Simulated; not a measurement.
**One step, several reactants**

1,2-elimination, with the halogen changed down its group and all else kept; in the first member these bonds form or tighten: F–H; these break or loosen: B–F, C–H.

Gas-phase electronic energies, without zero-point energy, by CCSD(T) at an estimated basis limit (MP2 extrapolated from triple and quadruple zeta, plus CCSD(T) − MP2 in triple zeta); the program, def2-TZVPP and QZVPP, frozen cores, on PBE0-D4/def2-TZVP structures. Extrapolation: Hartree–Fock as exp(−7.88 √X), correlation as X^−2.97. All energies, in kcal/mol, count from the reactant; the end structure is reached by relaxing down from the saddle. Brackets give SMILES, or, where every atom is bracketed, only which atoms are joined. Steps whose reference was doubtful or whose search ended elsewhere are left out.

| reactants | products | saddle | end structure | saddle by PBE0-D4/TZ |
| --- | --- | --- | --- | --- |
| C₂H₆BF ([CH3][B]([CH3])[F]) | C₂H₅B ([CH2][B][CH3]) + HF | 85.80 | 72.88 | 83.61 |
| C₂H₆BCl ([CH3][B]([CH3])[Cl]) | C₂H₅B ([CH2][B][CH3]) + HCl | ? | 64.54 | 72.13 |
| C₂H₆BBr ([CH3][B]([CH3])[Br]) | C₂H₅B ([CH2][B][CH3]) + HBr | 71.19 | 63.65 | 68.26 |

Task: What is the height of the saddle for C₂H₆BCl ([CH3][B]([CH3])[Cl])? (To be estimated.)

Result: The calculation gives: 74.38 kcal/mol relative to the reactant, between the members at 71.19 and 85.80.

The end falls from the lighter halogen to the heavier, as the bond that it gives up weakens more than the one that it gains.

Task: How do the PBE0-D4 saddles lie against the coupled-cluster estimate?

Result: All lower, by 2.19 to 2.93 kcal/mol.

No T1 diagnostic of these runs exceeds 0.013. The filled d shells of Br are correlated in sets not built for that, so values that involve them are less sure.

For scale, one of the runs: CCSD(T)/def2-TZVPP, 225 basis functions, launched by `dft run in.yaml --threads 4 --pin off --events-out ev --progress --plain --max-ram 9574MiB`. Hardware: 4 CPU threads of an Arm Neoverse V2, shared host. Wall time 2.1 min; peak host memory 3.8 GiB.
